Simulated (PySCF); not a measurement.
Mean harmonic wavenumber (cm⁻¹) of eight silicon and germanium compounds: PBE-D3(BJ) beside B3LYP-D3(BJ), computed with PySCF for isolated molecules in the bases named; differences from unrounded values. The eight are the first of their class met in an unordered collection, after screening for sound electronic states; none was chosen by its value. Each level has its own optimised geometry.

```
molecule                                               basis  B3LYP-D3(BJ)  PBE-D3(BJ)  difference
--------------------------------------------------  --------  ------------  ----------  ----------
Si(H)2(Me)(vinyl) (C₃H₈Si), SMILES C=C[SiH2]C       def2-SVP          1398        1361         -37
C2H8FNSi2, SMILES C=C[SiH2][Si@H](N)F               def2-SVP          1189        1156         -34
Si(H)(F)(Me)(OMe) (C2H7FOSi), SMILES [SiH](C)(OC)F  def2-SVP          1327        1291         -36
C₄H₇ClSi, SMILES CC([SiH3])=C=CCl                   def2-SVP          1201        1166         -35
Si(CCH)2(H)(Me) (C₅H₆Si), SMILES C(#C)[SiH](C#C)C   def2-SVP          1230        1195         -35
C4H10Si2, SMILES C=C[SiH2]/C=C/[SiH3]               def2-SVP          1220        1184         -37
C₃H₅ClSi, SMILES C#C[Si@@H](C)Cl                    def2-SVP          1217        1183         -34
C2H8FNSi2, SMILES C=C[Si@@H](F)N[SiH3]              def2-SVP          1174        1139         -36
```

PBE-D3(BJ) lies below B3LYP-D3(BJ) in 8 and above it in 0 of the eight; the mean signed difference is -36 and the largest -37 cm⁻¹.
